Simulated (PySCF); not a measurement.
BrCl2H2NSi. Atoms are numbered in the order given.

```xyz
7

N     -0.9512     1.9418     0.0000
Si    -0.5104     0.2990     0.0000
Cl    -1.2839    -0.5718    -1.6965
Cl    -1.2839    -0.5718     1.6965
Br     1.6904    -0.0952     0.0000
H     -0.8532     2.4973    -0.8445
H     -0.8532     2.4973     0.8445
```

Geometry optimised at B3LYP-D3(BJ)/def2-SVP. The structure was generated by enumeration, and PubChem lists no compound with its InChIKey, so it may never have been made. Other conformers were not sampled.

These are PBE0/def2-TZVP (PySCF) values and carry that method's errors.

Atomic charges (e):

```
atom  Löwdin    IAO  meta-Löwdin
----  ------  -----  -----------
N1     -0.24  -0.86        -0.73
Si2    -0.80   1.12         1.01
Cl3     0.26  -0.29        -0.27
Cl4     0.26  -0.29        -0.27
Br5     0.18  -0.26        -0.26
H6      0.17   0.29         0.26
H7      0.17   0.29         0.26
```

Computed Mayer and Wiberg (Löwdin basis) orders of the bonds:
```csv
bond,Mayer,Wiberg
N1–Si2,1.25,1.59
Si2–Cl3,1.19,1.82
Si2–Cl4,1.19,1.82
Si2–Br5,1.14,1.73
N1–H6,0.90,0.94
N1–H7,0.90,0.94
```
